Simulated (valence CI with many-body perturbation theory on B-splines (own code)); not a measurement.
## E1 transitions of Cn XXXI

Method: configuration interaction combined with many-body perturbation theory (CI+MBPT): four valence electrons over a frozen Dirac-Fock core [Xe] 4f14 5d10, a basis of 7 s, 7 p, 7 d, 7 f, 4 g, 2 h functions for each j, with the one-electron correlation potential Σ1 (screened to all orders), the two-electron term Σ2, the three-electron term Σ3, Breit, model QED; selected single and double excitations, second order for the rest, scaled by the run's own slope (own B-spline code, finite nucleus).

The last digits are not significant, and no measured levels were compared; by estimate large intervals hold to a few tenths of a per cent, small ones and those within an open d or f shell to about a per cent. The start configuration was taken from a lighter ion of the sequence.

Lines 51 to 100 of 547 in falling wavelength, among levels below 42.384 eV, chosen from the strongest by gf and those to the six lowest levels. Wavelengths and rates use the calculated energies. Electric multipoles are in the length gauge, E1 and E2 with the static RPA response of the core. Weak lines are less certain than strong ones. Lines between different terms over intervals too small for the method are left out, as are lines whose strength nearly cancels. Where a level lies close to another of its J and parity, the split of strength between their lines is uncertain. The highest levels of a list are the least certain.

Levels are named by their leading jj configuration (3d3/2^4 stands for four electrons in 3d with j = 3/2), which in mixed levels can hold well under half, so a name can repeat and another be missing. Letters in brackets count levels of one name in rising energy.

```
λ vac (nm)                       Upper                       Lower   A (s⁻¹)  log gf  Branch %
     198.3  (5f5/2 5f7/2^2 6s) J=3 [c]   (5f5/2^2 5f7/2^2) J=2 [e]  8.74e+03   -4.44       1.7
     197.6  (5f5/2 5f7/2^2 6s) J=1 [c]   (5f5/2^2 5f7/2^2) J=2 [e]  2.64e+04   -4.33       3.1
     195.1  (5f5/2^2 5f7/2 6s) J=5 [c]     (5f5/2^3 5f7/2) J=6 [b]  7.46e+03   -4.33       4.5
     194.1  (5f5/2 5f7/2^2 6s) J=3 [e]     (5f5/2 5f7/2^3) J=4 [b]  9.67e+03   -4.42       0.9
     193.1  (5f5/2 5f7/2^2 6s) J=6 [d]   (5f5/2^2 5f7/2^2) J=6 [e]  8.51e+03   -4.21       3.1
     192.6            (5f7/2^3 6s) J=8     (5f5/2 5f7/2^3) J=7 [b]  2.55e+03   -4.62       1.1
     188.5  (5f5/2 5f7/2^2 6s) J=3 [d]     (5f5/2 5f7/2^3) J=3 [a]  8.54e+03   -4.50       0.8
     183.9               (5f7/2^4) J=5  (5f5/2 5f7/2^2 6s) J=6 [c]  5.15e+03   -4.54       3.9
     183.7        (5f7/2^3 6s) J=5 [a]     (5f5/2 5f7/2^3) J=5 [c]  5.33e+03   -4.53       1.4
     182.6  (5f5/2^2 5f7/2 6s) J=4 [b]     (5f5/2^3 5f7/2) J=4 [b]  9.53e+03   -4.37       3.0
     182.4  (5f5/2 5f7/2^2 6s) J=3 [a]   (5f5/2^2 5f7/2^2) J=4 [d]  7.55e+03   -4.58       3.0
     181.3  (5f5/2 5f7/2^2 6s) J=2 [b]          (5f5/2^2 6s^2) J=2  1.09e+04   -4.57       1.7
     179.5   (5f5/2^2 5f7/2^2) J=6 [f]  (5f5/2^2 5f7/2 6s) J=6 [c]  3.43e+03   -4.67      15.2
     176.6            (5f7/2^3 6s) J=6     (5f5/2 5f7/2^3) J=6 [c]  5.39e+03   -4.48       1.5
     176.3  (5f5/2 5f7/2^2 6s) J=3 [b]   (5f5/2^2 5f7/2^2) J=3 [d]  8.19e+03   -4.57       1.7
     176.1     (5f5/2 5f7/2^3) J=5 [b]  (5f5/2^2 5f7/2 6s) J=6 [c]  4.26e+03   -4.66       5.6
     175.9  (5f5/2^2 5f7/2 6s) J=5 [d]     (5f5/2^3 5f7/2) J=5 [c]  7.28e+03   -4.43       3.7
     175.0  (5f5/2 5f7/2^2 6s) J=2 [e]      (5f5/2 5f7/2 6s^2) J=3  9.25e+03   -4.67       1.0
     174.9  (5f5/2 5f7/2^2 6s) J=6 [b]   (5f5/2^2 5f7/2^2) J=6 [c]  4.27e+03   -4.59       1.9
     174.8            (5f7/2^3 6s) J=4     (5f5/2 5f7/2^3) J=5 [d]  9.21e+03   -4.42       1.5
     170.5  (5f5/2 5f7/2^2 6s) J=4 [c]   (5f5/2^2 5f7/2^2) J=4 [d]  1.14e+04   -4.35       2.2
     170.3     (5f5/2 5f7/2^3) J=4 [d]  (5f5/2^2 5f7/2 6s) J=5 [d]  5.72e+03   -4.65       1.9
     167.7     (5f5/2 5f7/2^3) J=6 [d]  (5f5/2 5f7/2^2 6s) J=7 [c]  2.07e+04   -3.95       8.9
     166.9      (5f5/2 5f7/2^2 6s) J=9   (5f5/2^2 5f7/2^2) J=8 [c]  3.43e+04   -3.56      24.6
     166.9  (5f5/2 5f7/2^2 6s) J=5 [c]   (5f5/2^2 5f7/2^2) J=5 [c]  1.30e+04   -4.22       2.6
     166.9     (5f5/2^3 5f7/2) J=4 [c]            (5f5/2^3 6s) J=4  2.50e+02   -6.03      13.4
     166.3  (5f5/2 5f7/2^2 6s) J=4 [e]   (5f5/2^2 5f7/2^2) J=4 [g]  1.23e+04   -4.34       2.5
     165.3  (5f5/2 5f7/2^2 6s) J=2 [b]   (5f5/2^2 5f7/2^2) J=3 [d]  1.66e+04   -4.47       2.6
     164.1  (5f5/2 5f7/2^2 6s) J=3 [e]   (5f5/2^2 5f7/2^2) J=4 [h]  9.30e+03   -4.58       0.9
     163.5            (5f5/2^3 6s) J=4               (5f5/2^4) J=4  3.36e+03   -4.92     100.0
     163.3        (5f7/2^3 6s) J=5 [a]     (5f5/2 5f7/2^3) J=4 [b]  1.01e+04   -4.35       2.7
     163.1  (5f5/2 5f7/2^2 6s) J=2 [d]   (5f5/2^2 5f7/2^2) J=3 [e]  1.04e+04   -4.68       1.1
     162.5        (5f7/2^3 6s) J=5 [a]     (5f5/2 5f7/2^3) J=5 [b]  1.15e+04   -4.30       3.0
     161.3            (5f7/2^3 6s) J=6     (5f5/2 5f7/2^3) J=5 [c]  8.97e+03   -4.34       2.6
     161.1  (5f5/2^2 5f7/2 6s) J=4 [d]     (5f5/2^3 5f7/2) J=5 [c]  2.71e+04   -4.02      10.1
     160.3  (5f5/2 5f7/2^2 6s) J=6 [c]   (5f5/2^2 5f7/2^2) J=5 [c]  1.28e+04   -4.19      11.7
     160.2            (5f7/2^3 6s) J=6     (5f5/2 5f7/2^3) J=6 [b]  1.03e+04   -4.29       2.9
     159.6          (5f7/2^2 6s^2) J=4  (5f5/2 5f7/2^2 6s) J=5 [d]  6.04e+03   -4.68       3.5
     159.4      (5f5/2 5f7/2 6s^2) J=1  (5f5/2 5f7/2^2 6s) J=2 [a]  4.47e+04   -4.29       4.7
     158.8     (5f5/2 5f7/2^3) J=3 [b]  (5f5/2^2 5f7/2 6s) J=2 [c]  1.66e+04   -4.36      18.2
     158.8  (5f5/2 5f7/2^2 6s) J=5 [c]   (5f5/2^2 5f7/2^2) J=4 [e]  1.19e+04   -4.31       2.4
     158.0               (5f7/2^4) J=4  (5f5/2 5f7/2^2 6s) J=3 [d]  8.85e+03   -4.53       1.7
     157.6     (5f5/2 5f7/2^3) J=6 [b]  (5f5/2^2 5f7/2 6s) J=6 [c]  6.35e+03   -4.51      23.3
     157.6  (5f5/2^2 5f7/2 6s) J=5 [a]     (5f5/2^3 5f7/2) J=4 [a]  4.15e+02   -5.77       3.6
     156.8  (5f5/2 5f7/2^2 6s) J=5 [b]   (5f5/2^2 5f7/2^2) J=6 [c]  1.63e+04   -4.18       4.5
     156.1     (5f5/2 5f7/2^3) J=6 [e]  (5f5/2 5f7/2^2 6s) J=6 [d]  2.78e+04   -3.88      16.9
     155.9  (5f5/2 5f7/2^2 6s) J=4 [d]   (5f5/2^2 5f7/2^2) J=5 [d]  1.81e+04   -4.23       5.5
     155.8  (5f5/2^2 5f7/2 6s) J=3 [c]     (5f5/2^3 5f7/2) J=4 [b]  4.43e+04   -3.95      16.5
     154.5            (5f7/2^3 6s) J=4     (5f5/2 5f7/2^3) J=5 [c]  2.57e+04   -4.08       4.1
     154.1  (5f5/2 5f7/2^2 6s) J=6 [b]   (5f5/2^2 5f7/2^2) J=6 [b]  1.21e+04   -4.25       5.3
```

The run behind this needed 4.1 min of wall time on one thread of Intel Xeon at 2.3 GHz. The host was shared, so the time is rough.
